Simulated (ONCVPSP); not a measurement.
## lanthanum: ONCV pseudisation with PBE, scalar-relativistic reference atom.

* Element: lanthanum
* Generator: ONCVPSP 4.0.1
* Type: optimised norm-conserving Vanderbilt (ONCV)
* Functional: PBE
* Relativity: scalar-relativistic
* Frozen core: [Kr] 4d10
* Valence charge: 11
* Reference configuration: 5s2 5p6 5d2 6s1
* Partial waves: 5s+6s: rc 2.50 bohr, ncon 4, nbas 8, qcut 4.1 1/bohr, 2 projectors; 5p: rc 2.70 bohr, ncon 4, nbas 7, qcut 5.3 1/bohr, 1 projector; 5d: rc 3.70 bohr, ncon 3, nbas 8, qcut 3.4 1/bohr, 3 projectors, debl 3.1 Ha; f scattering state at 0.03 Ha: rc 3.00 bohr, ncon 4, nbas 7, qcut 3.9 1/bohr, 3 projectors, debl 2.5 Ha
* Local potential: polynomial inside 2.35 bohr (lpopt 2, dvloc0 2 Ha)
* Core correction: Teter function fitted to the true core (icmod 2), fcfact 0.6

In the f channel the program set the typed energies aside and used -0.101, 2.399, 4.899 Ha.

All-electron outer shells of the reference configuration (PBE, scalar-relativistic, ld1.x):

```csv
shell,level (eV),outermost node (bohr),outermost maximum (bohr)
5s,-37.33,0.77,1.41
5p,-20.93,0.83,1.60
6s,-3.13,1.87,3.93
5d,-2.14,0.95,2.27
```

(1) Estimate the cutoffs (Ha) at which the residual kinetic energy of the hardest occupied pseudo-wave falls to 1 and 0.1 mHa per electron.

(2) What does a ghost test show?

(3) Tests: 5s2 5p6 5d1 6s2; 5s2 5p6 5d1 6s1; 5s2 5p6 5d1 6s0; 5s2 5p6 5d1 6s1.5. Which has the largest error in its energy relative to the reference configuration, and how large is it?

Results:

(1) 6.5 Ha and 9.2 Ha. The cutoffs count occupied waves only; projector 3 of the d channel, the hardest unoccupied one, needs 53 Ha at the loose tolerance.

(2) No bound ghost flagged; GHOST(+) flagged for d at 171.0 eV.

(3) 5s2 5p6 5d1 6s0, with -125 meV (all-electron minus pseudo) on +16.06 eV.

Timing: the ONCVPSP run behind this took 4.8 s on one thread (processor not recorded).
